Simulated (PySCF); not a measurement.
## Dipole response of Cm⁺ (curium, charge +1)

[Rn] 5f7 7s2, high-spin 8S determinant. Calculation: PySCF 2.14, in ANO-RCC-VTZP (9s8p6d4f2g1h, 120 functions); the spin-free X2C one-electron Hamiltonian (Gaussian nucleus). Coupled (time-dependent) response in atomic units; α is the mean over directions. The basis has no added diffuse functions, which lowers α and C₆.

```
method  mean α (bohr³)  C₆ (like pair)  S(−4)
  BP86           66.82           789.6   1620
```

S(−4) is the Cauchy moment in α(ω) = α(0) + S(−4) ω² + …

α(iu) at BP86:

```tsv
u (hartree)	α(iu) (bohr³)
0	66.82
0.0500	63.03
0.100	54.16
0.200	35.96
0.300	24.48
0.500	14.00
0.750	9.029
1.00	6.666
1.50	4.300
2.00	3.079
3.00	1.835
5.00	0.8792
```

For an ion, C₆ is the dispersion term alone; charge-induced terms of lower order in 1/R come first.

Spin-orbit coupling, which splits the p, d and f shells strongly at this Z, is absent.
